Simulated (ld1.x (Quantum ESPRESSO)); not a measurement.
# LDA (PZ) PAW dataset for Ac (Z = 89), scalar-relativistic all-electron reference.

* Element: Ac (Z = 89)
* Generator: ld1.x (Quantum ESPRESSO) 7.5
* Type: PAW
* Functional: LDA (PZ)
* Relativity: scalar-relativistic
* Frozen core: [Xe] 4f14 5d10
* Valence charge: 11
* Reference configuration: 6s2 6p6 6d1 7s2 7p0
* Partial waves: 6s (bound): rcut 2.10, rcutus 2.90 bohr; 7s (bound): rcut 2.10, rcutus 2.90 bohr; 6p (bound): rcut 2.70, rcutus 3.50 bohr; 7p (bound, empty): rcut 2.70, rcutus 3.50 bohr; 6d (bound): rcut 2.90, rcutus 3.90 bohr; 6d channel at 0.85 Ry: rcut 2.90, rcutus 3.90 bohr; 5f channel at 0.5 Ry: rcut 2.35, rcutus 2.85 bohr
* Local potential: all-electron potential smoothed inside 2.80 bohr (lloc = -1)
* Core correction: Bessel-smoothed model core inside 1.60 bohr
* Augmentation charge: BESSEL, radius 1.55 bohr

All-electron outer shells of the reference configuration (LDA (PZ), scalar-relativistic, ld1.x):

```json
{"shell": "5d", "level (eV)": "-80.17", "outermost node (bohr)": "0.45", "outermost maximum (bohr)": "0.86"}
{"shell": "6s", "level (eV)": "-40.82", "outermost node (bohr)": "0.83", "outermost maximum (bohr)": "1.45"}
{"shell": "6p", "level (eV)": "-20.25", "outermost node (bohr)": "0.95", "outermost maximum (bohr)": "1.75"}
{"shell": "7s", "level (eV)": "-4.09", "outermost node (bohr)": "1.90", "outermost maximum (bohr)": "3.71"}
{"shell": "6d", "level (eV)": "-2.38", "outermost node (bohr)": "1.17", "outermost maximum (bohr)": "2.65"}
{"shell": "7p", "level (eV)": "-1.25", "outermost node (bohr)": "2.40", "outermost maximum (bohr)": "5.20"}
```

What the tests gave:

```
Configuration tests                       : test run stopped at test 3 of 9 (negative rho)
Lowest eigenvalue of the overlap operator : -0.25 (p channel); it is negative, so in a basis up to 400 Ry S is not positive definite and the file is unfit for use
```

The ghost test of this file was not conclusive. Its overlap operator is not positive definite in a basis up to 400 Ry (lowest eigenvalue p -0.25, d -0.24), so the file is unfit for use: the generalised eigenproblem breaks down once the basis is large enough, and its test numbers describe a broken file.

Generation and tests took about 1.9 s on one core of a shared server CPU.
